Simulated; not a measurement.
Gas-phase electronic energies from the program, PBE0-D4/def2-TZVP geometries. CCSD(T)/CBS adds triple-zeta CCSD(T) − MP2 to the extrapolated MP2 energy (def2 sets, frozen cores). DFT in def2-TZVPP. B3LYP here is the variant with VWN-RPA as its local correlation; programs differ in this. Elements past krypton have def2 core potentials. For Sb outer-core shells are correlated without core-valence functions, which leaves a few kJ/mol of doubt a bond. One conformer a species, not always the lowest.

Reaction (redistribution): `[CH3][Sb]([CH3])[OH]` + `B[SiH2]F` → `[CH3][SbH][CH3]` + `B[SiH](O)F`

`[CH3][Sb]([CH3])[OH]`:

Cartesian coordinates in Å:
```
C -0.420 1.285 0.955
Sb 0.513 -0.640 0.811
C -0.657 -1.235 -0.885
O 2.008 0.032 -0.301
H -1.479 1.171 1.194
H -0.312 1.786 -0.008
H 0.059 1.880 1.732
H -0.324 -2.206 -1.251
H -1.711 -1.298 -0.609
H -0.526 -0.485 -1.666
H 2.850 -0.289 0.028
```

`B[SiH2]F`:

Z-matrix (Å, degrees):
```
Si
F 1 1.607
B 1 2.000 2 113.6
H 1 1.490 2 107.3 3 -121.7
H 1 1.490 2 107.3 3 121.8
H 3 1.197 1 118.1 2 179.8
H 3 1.194 1 124.1 2 -0.2
```

`[CH3][SbH][CH3]`:

Z-matrix (Å, degrees):
```
C
Sb 1 2.159
H 1 1.090 2 109.6
H 1 1.091 2 108.8 3 118.8
H 1 1.089 2 110.6 3 -120.9
C 2 2.159 1 95.0 3 166.8
H 2 1.715 1 93.8 3 72.6
H 6 1.089 2 110.6 1 -45.9
H 6 1.091 2 108.8 1 74.5
H 6 1.090 2 109.6 1 -166.8
```

`B[SiH](O)F`:

```xyz
8

B    -0.041   -0.832    1.098
Si   -0.028    0.709   -0.202
O    -0.410    0.211   -1.716
F     1.467    1.294   -0.153
H    -0.622   -0.812    2.142
H     0.554   -1.835    0.826
H    -0.942    1.842    0.057
H     0.021   -0.577   -2.052
```

Problem. Is it downhill or uphill in electronic energy at CCSD(T)/CBS, and by how much? (Estimate.)

Solution. Computed: Downhill: ΔE = -83.2 kJ/mol.

Problem. What do these levels give: PBE-D4, PBE0-D4, ωB97M-V, B2PLYP, PBE, PBE0, B3LYP, SCS-MP2/def2-TZVPP, CCSD/def2-TZVPP, CCSD(T)/def2-TZVPP, SCS-MP2/def2-QZVPP, HF/CBS(def2)? (Best estimate.)

Solution. Computed: PBE-D4 -78.2, PBE0-D4 -86.6, ωB97M-V -88.3, B2PLYP -86.9, PBE -78.5, PBE0 -86.9, B3LYP -85.0, SCS-MP2/def2-TZVPP -89.0, CCSD/def2-TZVPP -93.3, CCSD(T)/def2-TZVPP -90.9, SCS-MP2/def2-QZVPP -84.2, HF/CBS(def2) -96.6 kJ/mol.

Largest T1 diagnostic among the species: 0.013.

From PBE to PBE0 (25 % exact exchange), in def2-TZVPP and without D4, ΔE moves by −8.4 kJ/mol. In def2-TZVPP, CCSD(T) changes the Hartree–Fock value by +8.6 kJ/mol (the triples alone add +2.3 kJ/mol) and MP2 changes it by +8.6 kJ/mol.

Wall times of runs on species here (7 to 11 atoms): PBE-D4/def2-TZVPP single point (4 runs), 1.1 to 2.7 s each on 2 to 4 threads; PBE0-D4/def2-TZVPP single point (4 runs), 1.1 to 3 s each on 2 to 4 threads; wB97M-V/def2-TZVPP single point (4 runs), 3.9 to 11 s each on 2 to 4 threads; MP2/def2-QZVPP single point (4 runs), 6.5 to 17 s each on 2 to 4 threads; CCSD(T)/def2-TZVPP single point (4 runs), 11 s to 2.6 min each on 2 to 4 threads; PBE0-D4/def2-TZVP vibrational analysis (3 runs), 31 s to 1.8 min each on 2 threads. They ran on various Arm Neoverse and Intel Xeon processors (where recorded). Some hosts were shared with other jobs. The program was a development build.
